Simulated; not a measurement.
The numbers below are computed, except where a source is named.
Question: The mean radii <r> (bohr) of the occupied orbitals of an atom or ion are listed with their occupations. Level of theory: Dirac Kohn-Sham, PBE, spin-unpolarised, spherical densities, finite nucleus; Fermi nuclear charge, rms radius of each element as measured or else 0.836 A^(1/3) + 0.57 fm (a radial shooting solver on a logarithmic mesh with Libxc functionals).

orbital      occ.      <r>
1s1/2           2  0.01162
2s1/2           2  0.04784
2p1/2           2  0.03804
2p3/2           4  0.04974
3s1/2           2   0.1253
3p1/2           2   0.1168
3p3/2           4   0.1377
3d3/2           4   0.1180
3d5/2           6   0.1240
4s1/2           2   0.2699
4p1/2           2   0.2664
4p3/2           4   0.3057
4d3/2           4   0.2988
4d5/2           6   0.3099
4f5/2           6   0.2914
4f7/2           8   0.2967
5s1/2           2   0.5430
5p1/2           2   0.5567
5p3/2           4   0.6340
5d3/2           4   0.6793
5d5/2           6   0.7026
6s1/2           2    1.063
6p1/2    0.333333    1.121
5f5/2           3   0.8230
5f7/2           4   0.8355
6p3/2    0.666667    1.255
7d3/2         0.4    2.396
7d5/2         0.6    2.438

Name the element and its charge. Open shells, if any, are shared by 2j + 1.

Answer: Z = 102, nobelium, charge +13: No13+ in [Hg] 5f7 6p1 7d1. The 1s radius gives Z: for a bare nucleus <r> = (2 gamma + 1)/(2Z) with gamma = sqrt(1 - (Z/c)^2), 0.01145 bohr for Z = 102, and screening makes it slightly larger (0.01162 here). The occupations add up to 89, and the charge is Z minus that.

Time and hardware: the calculation behind this took 0.19 s (wall time) on one thread (processor not recorded).
